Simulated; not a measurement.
Species: Ar2+. Configuration: [Ne] 3s2 3p4 (the NIST ground configuration). All-electron calculation, Dirac Kohn-Sham, PBE, spin-unpolarised, spherical densities, finite nucleus; open shells are shared between the two j in proportion to 2j + 1; Fermi nuclear charge, rms radius 3.4274 fm. Program: a radial shooting solver on a logarithmic mesh with Libxc functionals.

Normalised radial functions P(r) = r R(r) (large component), r in bohr:

| r | 2s1/2 | 2p3/2 | 3p1/2 |
|---|---|---|---|
| 0.007247 | 0.2735 | 0.0092 | 0.0034 |
| 0.00914 | 0.3323 | 0.0143 | 0.0052 |
| 0.01162 | 0.4023 | 0.0226 | 0.0081 |
| 0.01477 | 0.4805 | 0.0355 | 0.0125 |
| 0.01863 | 0.5612 | 0.0544 | 0.0190 |
| 0.02368 | 0.6440 | 0.0841 | 0.0290 |
| 0.0301 | 0.7165 | 0.1283 | 0.0439 |
| 0.03827 | 0.7634 | 0.1930 | 0.0656 |
| 0.04826 | 0.7651 | 0.2814 | 0.0950 |
| 0.06135 | 0.6972 | 0.4067 | 0.1362 |
| 0.07799 | 0.5329 | 0.5715 | 0.1898 |
| 0.09836 | 0.2649 | 0.7686 | 0.2524 |
| 0.125 | -0.1248 | 1.0021 | 0.3235 |
| 0.159 | -0.5959 | 1.2419 | 0.3896 |
| 0.2005 | -1.0594 | 1.4414 | 0.4310 |
| 0.2548 | -1.4431 | 1.5626 | 0.4249 |
| 0.324 | -1.6218 | 1.5480 | 0.3423 |
| 0.4086 | -1.5438 | 1.3842 | 0.1735 |
| 0.5194 | -1.2344 | 1.0850 | -0.0868 |
| 0.6603 | -0.8117 | 0.7267 | -0.3942 |
| 0.8327 | -0.4369 | 0.4120 | -0.6705 |
| 1.059 | -0.1773 | 0.1831 | -0.8560 |
| 1.346 | -0.0519 | 0.0612 | -0.8765 |
| 1.697 | -0.0108 | 0.0151 | -0.7397 |
| 2.157 | -0.0013 | 0.0023 | -0.5055 |
| 2.743 | -0.0001 | 0.0002 | -0.2752 |
| 3.459 | 0.0000 | 0.0000 | -0.1183 |
| 4.397 | 0.0000 | 0.0000 | -0.0352 |

2s1/2: eigenvalue -326.97 eV, 1 radial node at r = 0.117 bohr, <r> = 0.414 bohr, 90 % of the charge inside 0.646 bohr. 2p3/2: eigenvalue -259.21 eV, 0 radial nodes, <r> = 0.377 bohr, 90 % of the charge inside 0.624 bohr. 3p1/2: eigenvalue -35.569 eV, 1 radial node at r = 0.483 bohr, <r> = 1.46 bohr, 90 % of the charge inside 2.24 bohr.

Time and hardware: the run behind this needed 0.04 s of wall time on one thread (processor not recorded).
